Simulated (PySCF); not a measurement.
Al(Cl)2(Me)(NH3) (CH6AlCl2N), SMILES N.[CH3][Al]([Cl])[Cl] (of its parts, which are bonded in the computed structure), neutral, multiplicity 1. Atoms are numbered in the order given.

```xyz
11

Al     0.1333    -0.3042     0.0000
Cl     0.2914     0.8571     1.7979
Cl     0.2914     0.8571    -1.7979
C      0.8771    -2.1025     0.0000
H      1.9789    -2.0649     0.0000
H      0.5789    -2.6773    -0.8929
H      0.5789    -2.6773     0.8929
N     -1.8960    -0.5122     0.0000
H     -2.2720    -0.0439    -0.8273
H     -2.2720    -0.0439     0.8273
H     -2.2244    -1.4788     0.0000
```

The structure is a stationary point at PBE0-D3(BJ)/def2-SVP. The structure was generated by enumeration; whether it is a known compound was not checked.

These are B3LYP/def2-TZVP (PySCF) values and carry that method's errors.

Atomic charges (e):

| atom | Mulliken | meta-Löwdin |
|---|---|---|
| Al1 | ___ | 0.82 |
| Cl2 | ___ | -0.41 |
| Cl3 | ___ | -0.41 |
| C4 | ___ | -0.66 |
| H5 | 0.13 | 0.13 |
| H6 | 0.11 | 0.12 |
| H7 | 0.11 | 0.12 |
| N8 | -0.51 | -0.50 |
| H9 | 0.28 | 0.27 |
| H10 | 0.28 | 0.27 |
| H11 | 0.28 | 0.26 |

**Question.** Fill in the missing entries. (The exact figures need the calculation; the answer reports its results.)

**Answer.** 
- Al1, Mulliken: 0.54
- Cl2, Mulliken: -0.33
- Cl3, Mulliken: -0.33
- C4, Mulliken: -0.56
